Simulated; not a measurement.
Polarisabilities and homonuclear dispersion coefficients (atomic units). Method: non-relativistic Kohn-Sham, PBE, spin-polarised, spherical densities, point nucleus; open shells are filled with parallel spins first; computed with a radial shooting solver on a logarithmic mesh with Libxc functionals. Response by self-consistent Sternheimer equations with the Hartree and adiabatic LDA kernel. For heavy and open-shell atoms this level of theory can miss by tens of per cent. "Uncoupled" leaves out the induced potential. Quadrupole and octupole values are given only where no p, d or f shell is open. The Sternheimer factor gamma scales a distant field gradient at the nucleus by 1 - gamma.

\begin{tabular}{lrrrrrrrrr}
species & configuration & alpha1 (bohr^3) & alpha1, uncoupled & alpha2 (bohr^5) & alpha3 (bohr^7) & C6 & C8 & Sternheimer gamma & recommended alpha1 \\ \hline
Ar & [Ar] & 11.99 & 17.89 & 62.04 & 707.1 & 70.02 & 1901 & -32.0 & 11.083 +/- 0.007 \\
Sc+ & [Ar] 3d1 4s1 & 56.07 & 74.71 & - & - & 373.1 & - & - & - \\
Ar+ & [Ne] 3s2 3p5 & 7.073 & 11.06 & - & - & 31.88 & - & - & - \\
Sr & [Kr] 5s2 & 198.3 & 374.7 & 5339 & 136700 & 3187 & 428700 & 6.34 & 197.2 +/- 0.2 \\
V & [Ar] 3d3 4s2 & 88.45 & 166.0 & - & - & 945.2 & - & - & 87 +/- 10 \\
K+ & [Ar] & 5.722 & 8.840 & 18.24 & 124.0 & 24.52 & 431.7 & -19.5 & - \\
\end{tabular}

Recommended values: Schwerdtfeger and Nagle, table of static dipole polarisabilities (2023 update), measured or computed.

Beside tabulated values, note that relativity, absent from the non-relativistic runs, is large for the heavy elements.

Run times: 6 timed runs behind this needed 0.35 to 0.82 s of wall time each (median 0.43 s), on one thread (processor not recorded).
